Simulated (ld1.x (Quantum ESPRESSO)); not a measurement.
## Transferability test, PAW potential for silver (Ag)

- Element: Ag (Z = 47)
- Generator: ld1.x (Quantum ESPRESSO) 7.5
- Type: PAW
- Functional: PBE
- Relativity: scalar-relativistic
- Frozen core: [Ar] 3d10
- Valence charge: 19
- Reference configuration: 4s2 4p6 4d8 5s0 5p0 (charge +3)
- Partial waves: 4s (bound): rcut 1.25, rcutus 1.35 bohr; 5s (bound, empty): rcut 1.25, rcutus 1.35 bohr; 4p (bound): rcut 1.55, rcutus 1.95 bohr; 5p (bound, empty): rcut 1.55, rcutus 1.95 bohr; 4d (bound): rcut 0.85, rcutus 1.15 bohr; 4d channel at 0.85 Ry: rcut 0.85, rcutus 1.15 bohr
- Local potential: all-electron potential smoothed inside 1.70 bohr (lloc = -2)
- Core correction: a·sin(br)/r model core, default radius (core density twice the valence density)
- Augmentation charge: BESSEL, radius 0.80 bohr

Energies are relative to the spin-unpolarised reference configuration 4s2 4p6 4d8 5s0 5p0; without spin polarisation the order of configurations can differ from experiment.

```
 valence configuration  charge  ΔE all-electron (eV)  error AE − PS (meV)
  4s2 4p6 4d10 5s1 5p0       0               -66.064                 +9.1
  4s2 4p6 4d10 5s0 5p0      +1               -58.307                 +6.3
   4s2 4p6 4d9 5s0 5p0      +2               -36.193                 +3.7
4s2 4p6 4d10 5s0.5 5p0    +0.5               -63.048                 +7.9
   4s2 4p6 4d9 5s2 5p0       0               -61.987                  +10
   4s2 4p6 4d9 5s1 5p0      +1               -52.912                 +7.8
   4s2 4p6 4d7 5s0 5p0      +4                51.716                  -11
```

Levels in the configuration 4s2 4p6 4d10 5s0.5 5p0:

```tsv
level	all-electron (eV)	pseudo (eV)
4s	-98.980	-98.977
4p	-62.511	-62.497
4d	-11.368	-11.369
5s	-7.715	-7.716
```

The calculation behind this needed 2.1 s of wall time on one thread (processor not recorded).
